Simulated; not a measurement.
Born–Oppenheimer molecular dynamics of BCl2H3OS (8 atoms, charge 0, multiplicity 1). It starts at the highest image of a converged band. Of that band: The profile has 2 maxima (images 3, 5) with wells between them (image 4): this band takes more than one step, which may be the mechanism or a detour left from its start path. A vibrational analysis at the climbing image gives one clearly imaginary mode, 1059i cm⁻¹: a first-order saddle point.

Level of theory: RKS BHLYP-D4/def2-SVP.

```
ensemble                      : NVE (velocity Verlet)
time step                     : 0.5 fs
steps asked                   : 200
starting velocities drawn for : 300 K
seed                          : 6273
```

Frames 1 fs apart, positions in Å, forces in eV/Å.

Velocities at 65 fs (Å/ps):

```
B -8.11 -2.48 8.36
Cl 1.43 -10.62 -2.42
Cl -1.25 -0.56 1.96
O 1.28 -13.54 -0.49
H -14.47 51.83 -2.96
S 2.58 16.64 -2.04
H -6.24 15.49 2.68
H -0.89 38.26 -0.39
```

```xyz
8
Properties=species:S:1:pos:R:3:forces:R:3 time_fs=65 energy_less_start_eV=-0.952 T=1530
B 0.025 -0.547 0.259 4.78 0.87 -0.69
Cl -0.050 -0.844 1.961 -0.59 -0.36 0.22
Cl 1.791 -0.305 -0.413 -1.71 -0.50 0.65
O -0.889 -0.293 -0.625 -0.42 -0.36 -0.17
H -1.662 -0.300 -0.100 -2.05 0.18 0.02
S 0.196 2.604 0.697 0.12 -0.04 -0.28
H 1.514 2.610 0.948 -0.12 0.00 0.03
H -0.085 3.574 1.563 0.01 0.19 0.23
8
Properties=species:S:1:pos:R:3:forces:R:3 time_fs=66 energy_less_start_eV=-0.971 T=1553
B 0.019 -0.549 0.267 4.76 0.79 -0.87
Cl -0.048 -0.855 1.959 -0.61 -0.35 0.45
Cl 1.790 -0.306 -0.411 -1.73 -0.49 0.67
O -0.887 -0.307 -0.626 -1.49 -0.18 0.37
H -1.686 -0.248 -0.103 -0.92 0.10 -0.58
S 0.198 2.621 0.695 -0.22 0.32 0.01
H 1.507 2.626 0.951 0.10 0.00 0.07
H -0.086 3.613 1.564 0.11 -0.19 -0.10
8
Properties=species:S:1:pos:R:3:forces:R:3 time_fs=67 energy_less_start_eV=-0.969 T=1550
B 0.017 -0.551 0.274 4.51 0.75 -1.10
Cl -0.047 -0.866 1.957 -0.61 -0.34 0.66
Cl 1.788 -0.307 -0.409 -1.72 -0.48 0.67
O -0.887 -0.321 -0.626 -2.65 0.15 1.00
H -1.717 -0.194 -0.112 0.48 -0.18 -1.21
S 0.201 2.637 0.693 -0.50 0.61 0.24
H 1.502 2.641 0.954 0.31 -0.01 0.10
H -0.085 3.650 1.563 0.19 -0.50 -0.37
8
Properties=species:S:1:pos:R:3:forces:R:3 time_fs=68 energy_less_start_eV=-0.954 T=1531
B 0.019 -0.552 0.281 4.10 0.75 -1.37
Cl -0.046 -0.877 1.955 -0.60 -0.34 0.84
Cl 1.785 -0.308 -0.406 -1.69 -0.46 0.67
O -0.889 -0.334 -0.626 -3.26 0.51 1.38
H -1.745 -0.142 -0.133 1.46 -0.53 -1.49
S 0.203 2.654 0.691 -0.66 0.78 0.37
H 1.499 2.656 0.958 0.42 -0.02 0.12
H -0.083 3.682 1.559 0.23 -0.69 -0.52
8
Properties=species:S:1:pos:R:3:forces:R:3 time_fs=69 energy_less_start_eV=-0.977 T=1561
B 0.025 -0.552 0.285 3.59 0.76 -1.66
Cl -0.045 -0.887 1.953 -0.58 -0.33 0.98
Cl 1.782 -0.309 -0.404 -1.64 -0.44 0.66
O -0.892 -0.347 -0.625 -3.16 0.76 1.44
H -1.759 -0.096 -0.167 1.80 -0.81 -1.38
S 0.205 2.671 0.689 -0.64 0.80 0.39
H 1.500 2.672 0.964 0.40 -0.03 0.11
H -0.079 3.708 1.550 0.22 -0.72 -0.54
8
Properties=species:S:1:pos:R:3:forces:R:3 time_fs=70 energy_less_start_eV=-1.052 T=1657
B 0.034 -0.551 0.289 2.99 0.77 -1.95
Cl -0.044 -0.898 1.951 -0.55 -0.31 1.06
Cl 1.779 -0.310 -0.401 -1.56 -0.42 0.64
O -0.897 -0.360 -0.623 -2.34 0.78 1.22
H -1.756 -0.057 -0.214 1.47 -0.86 -0.93
S 0.207 2.689 0.687 -0.45 0.67 0.32
H 1.505 2.687 0.971 0.27 -0.04 0.07
H -0.073 3.727 1.536 0.17 -0.60 -0.43
8
Properties=species:S:1:pos:R:3:forces:R:3 time_fs=71 energy_less_start_eV=-1.132 T=1759
B 0.046 -0.550 0.291 2.33 0.77 -2.17
Cl -0.044 -0.910 1.950 -0.51 -0.29 1.08
Cl 1.776 -0.311 -0.398 -1.46 -0.39 0.60
O -0.904 -0.373 -0.620 -0.82 0.46 0.79
H -1.739 -0.025 -0.271 0.47 -0.57 -0.25
S 0.209 2.706 0.685 -0.15 0.39 0.14
H 1.513 2.701 0.978 0.06 -0.04 0.02
H -0.065 3.740 1.518 0.08 -0.32 -0.20
8
Properties=species:S:1:pos:R:3:forces:R:3 time_fs=72 energy_less_start_eV=-1.154 T=1788
B 0.060 -0.548 0.291 1.61 0.75 -2.30
Cl -0.043 -0.921 1.949 -0.46 -0.25 1.03
Cl 1.771 -0.312 -0.395 -1.32 -0.36 0.54
O -0.911 -0.385 -0.617 1.06 -0.18 0.34
H -1.718 0.000 -0.330 -0.89 0.03 0.43
S 0.211 2.724 0.684 0.18 0.01 -0.10
H 1.521 2.715 0.985 -0.16 -0.05 -0.04
H -0.056 3.750 1.498 -0.03 0.05 0.10
8
Properties=species:S:1:pos:R:3:forces:R:3 time_fs=73 energy_less_start_eV=-1.134 T=1763
B 0.075 -0.545 0.289 0.86 0.70 -2.28
Cl -0.043 -0.932 1.948 -0.40 -0.21 0.92
Cl 1.767 -0.314 -0.392 -1.12 -0.31 0.46
O -0.917 -0.397 -0.614 2.35 -0.72 0.18
H -1.706 0.026 -0.384 -1.68 0.53 0.77
S 0.213 2.742 0.682 0.47 -0.39 -0.36
H 1.527 2.729 0.992 -0.33 -0.05 -0.09
H -0.048 3.761 1.479 -0.15 0.45 0.41
8
Properties=species:S:1:pos:R:3:forces:R:3 time_fs=74 energy_less_start_eV=-1.131 T=1760
B 0.091 -0.542 0.284 0.12 0.62 -2.12
Cl -0.043 -0.944 1.948 -0.32 -0.15 0.76
Cl 1.762 -0.316 -0.388 -0.86 -0.25 0.35
O -0.922 -0.410 -0.610 2.23 -0.59 0.36
H -1.708 0.057 -0.432 -1.15 0.37 0.68
S 0.215 2.759 0.680 0.63 -0.67 -0.54
H 1.531 2.742 0.999 -0.41 -0.05 -0.12
H -0.041 3.776 1.464 -0.23 0.72 0.62
8
Properties=species:S:1:pos:R:3:forces:R:3 time_fs=75 energy_less_start_eV=-1.127 T=1754
B 0.108 -0.538 0.279 -0.60 0.50 -1.81
Cl -0.043 -0.955 1.948 -0.25 -0.09 0.57
Cl 1.757 -0.317 -0.385 -0.54 -0.17 0.21
O -0.926 -0.423 -0.606 1.19 0.12 0.59
H -1.721 0.091 -0.473 0.20 -0.35 0.49
S 0.217 2.777 0.678 0.62 -0.72 -0.57
H 1.530 2.755 1.004 -0.39 -0.05 -0.12
H -0.036 3.798 1.454 -0.24 0.76 0.64
8
Properties=species:S:1:pos:R:3:forces:R:3 time_fs=76 energy_less_start_eV=-1.086 T=1700
B 0.123 -0.534 0.271 -1.29 0.34 -1.42
Cl -0.043 -0.966 1.947 -0.17 -0.01 0.34
Cl 1.752 -0.319 -0.381 -0.16 -0.09 0.04
O -0.929 -0.436 -0.602 0.27 0.84 0.66
H -1.733 0.122 -0.510 1.35 -1.06 0.42
S 0.219 2.794 0.676 0.44 -0.51 -0.43
H 1.526 2.767 1.008 -0.26 -0.05 -0.09
H -0.033 3.827 1.451 -0.19 0.55 0.47
```

Of the whole run (100 fs, mean temperature of the second half 1496 K): The conserved energy stayed within 0.25 meV per atom of its start (net change 0.037 meV per atom), so the integration is sound. The kinetic energy rose, since the run started high on the potential surface and went downhill. It ends in pieces (BCl2HO + H2S), so much of that is their flight and rotation, not heat. A run of 0.1 ps of so small a system gives no equilibrium averages. The orbitals stay closed-shell, which can raise the energy where a bond breaks towards radicals; this wasn't checked here.

Run time: 9.7 min on 2 threads of Intel(R) Xeon(R) Platinum 8259CL CPU @ 2.50GHz (Skylake/Cascade Lake), with other jobs on the host, peak memory 0.23 GiB.
